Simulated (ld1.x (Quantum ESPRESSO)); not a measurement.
## Configuration tests for cobalt (Co) (RRKJ)

```json
{"Element": "cobalt", "Generator": "ld1.x (Quantum ESPRESSO) 7.5", "Type": "norm-conserving RRKJ (Kleinman–Bylander form)", "Functional": "LDA (PZ)", "Relativity": "scalar-relativistic", "Frozen core": "[Ne]", "Valence charge": "17", "Reference configuration": "3s2 3p6 3d7 4s1 4p1", "Partial waves": "3s (bound): rc 1.25 bohr; 3p (bound): rc 1.10 bohr; 4f channel at 0.3 Ry: rc 1.45 bohr; 3d (bound): rc 1.55 bohr", "Local potential": "the d channel", "Core correction": "a·sin(br)/r model core inside 0.75 bohr", "rho0": "0.02"}
```

Occupied shells without a wave of their own: 4p, 4s. They enter only through the test configuration that unscreens the potential, and ld1.x also counts them in the model core charge.

Energies are relative to the spin-unpolarised reference configuration 3s2 3p6 3d7 4s1 4p1; without spin polarisation the order of configurations can differ from experiment. Spin-polarised rows fill each open shell by Hund’s rule, majority spin first. The frozen-core shift is the all-electron ΔE with the core orbitals held at their reference shape minus the fully relaxed ΔE.

ld1.x takes every shell without a wave as core, so the model core holds the 4p, 4s electrons as well and exchange and correlation see them twice. This cancels in the reference configuration, but the file is broken for other ones, and its errors say nothing about a proper core correction.

```json
{"valence configuration": "3s2 3p6 3d7 4s2 4p0", "charge": "0", "ΔE all-electron (eV)": "-4.429", "error AE − PS (meV)": "-442", "frozen-core shift (meV)": "-0.4"}
{"valence configuration": "3s2 3p6 3d7 4s1 4p0", "charge": "+1", "ΔE all-electron (eV)": "4.867", "error AE − PS (meV)": "+136", "frozen-core shift (meV)": "+0.5"}
{"valence configuration": "3s2 3p6 3d7 4s0 4p0", "charge": "+2", "ΔE all-electron (eV)": "21.952", "error AE − PS (meV)": "+715", "frozen-core shift (meV)": "+2.1"}
{"valence configuration": "3s2 3p6 3d5 4s0 4p0", "charge": "+4", "ΔE all-electron (eV)": "113.792", "error AE − PS (meV)": "+1568", "frozen-core shift (meV)": "-4.6"}
{"valence configuration": "3s2 3p6 3d6 4s0 4p0", "charge": "+3", "ΔE all-electron (eV)": "58.140", "error AE − PS (meV)": "+1064", "frozen-core shift (meV)": "-1.0"}
{"valence configuration": "3s2 3p6 3d7.5 4s1.5 4p0", "charge": "0", "ΔE all-electron (eV)": "-5.409", "error AE − PS (meV)": "-180", "frozen-core shift (meV)": "+1.2"}
{"valence configuration": "3s2 3p6 3d7 4s1.5 4p0", "charge": "+0.5", "ΔE all-electron (eV)": "-0.707", "error AE − PS (meV)": "-167", "frozen-core shift (meV)": "0.0"}
{"valence configuration": "3s2 3p6 3d7 4s1 4p1 (spin-polarised)", "charge": "0", "ΔE all-electron (eV)": "-2.992", "error AE − PS (meV)": "-161", "frozen-core shift (meV)": "+3.1"}
{"valence configuration": "3s2 3p6 3d7 4s2 4p0 (spin-polarised)", "charge": "0", "ΔE all-electron (eV)": "-6.412", "error AE − PS (meV)": "-314", "frozen-core shift (meV)": "+3.0"}
```

Levels in the configuration 3s2 3p6 3d7 4s2 4p0:

```csv
level,all-electron (eV),pseudo (eV)
3s,-101.870,-101.986
3p,-65.512,-65.630
3d,-8.459,-8.561
4s,-5.680,-5.169
```

A variational frozen-core shift is positive and of second order in the change. This column holds negative values, so the frozen-core run of ld1.x carries numerical noise or an error of first order here, and the column gives no more than the rough size of the effect.

The potential misses its own reference levels by up to 0.6 eV.

The run behind this took 3.9 s of wall time on one thread (processor not recorded).
